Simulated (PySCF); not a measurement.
Gas-phase reaction: 2 GaH2Cl + ClF ⇌ GaF + GaCl3 + 2 H2

Computed with PySCF (xtb for GFN2) and rigid-rotor harmonic-oscillator thermochemistry at 1 bar. † marks an energy on the PBE0/def2-TZVP geometry and frequencies; other levels use their own. 6-31G* has spherical d functions here. All species are closed-shell singlets. B3LYP is the form with VWN-RPA correlation. Ga: all electrons, no relativistic terms. GaH2Cl: computed as isolated molecules; such fragments, hydroxides, amides, oligomers or adducts are transient or little studied in the gas.

B3LYP/6-31G* gives ΔH°(298 K) = -488 kJ.

Task: What do PBE0/def2-QZVP†, B3LYP/def2-TZVP†, GFN2-xTB give?

Result: PBE0/def2-QZVP†: -458 kJ; B3LYP/def2-TZVP†: -480 kJ; GFN2-xTB: -534 kJ. For scale, ΔH°(298 K) is -488 kJ at this level, -473 kJ at ωB97M-V/def2-TZVP†, and runs from -534 to -431 kJ over the 20 levels computed († marks an energy on the PBE0/def2-TZVP geometry).
